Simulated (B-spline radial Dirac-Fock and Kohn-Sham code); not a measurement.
**No³⁺: non-radiative channels of the 4p3/2 vacancy**

System: nobelium as No³⁺, [Rn] 5f13.

These are calculated numbers from a radial atomic solver; the model is a relativistic independent-particle model: LDA orbitals of the hole state, radiative multipoles to third order, Auger rates from the Coulomb interaction with a continuum orbital, Dirac-Fock energies. Kinetic energies are configuration averages from the vacuum level; the two-hole energies are estimated from single-hole states.

```csv
transition,kinetic energy (eV),width (meV),share (%)
N3-N5O3,38.93,1420,14.5
N3-N4O4,96.95,217,2.2
N3-N4O5,113.1,313,3.2
N3-N5O4,170.2,1330,13.6
N3-N5O5,187.5,1570,16.1
N3-N6O1,–,127,1.3
N3-N5P1,277.3,256,2.6
N3-N7O1,–,298,3.0
N3-N5P2,307.6,238,2.4
N3-N5P3,327.8,194,2.0
N3-N5O6,335.8,216,2.2
N3-N5O7,338.6,262,2.7
N3-N7O2,–,205,2.1
N3-N6O3,–,556,5.7
N3-N7O3,–,673,6.9
N3-O3O5,968.9,131,1.3
```

A dash stands for an energy that rests on an unreliable hole state.

Coster-Kronig rates are the weakest part of this model and often come out 1.5 to 2.5 times too large. The listed channels hold 82 % of the non-radiative rate. Summed by principal shells, of 9.76 eV in all: NNO 80.3 %, NNP 10.7 %, NOO 7.3 %, NOP 1.1 %, NNN 0.6 %.
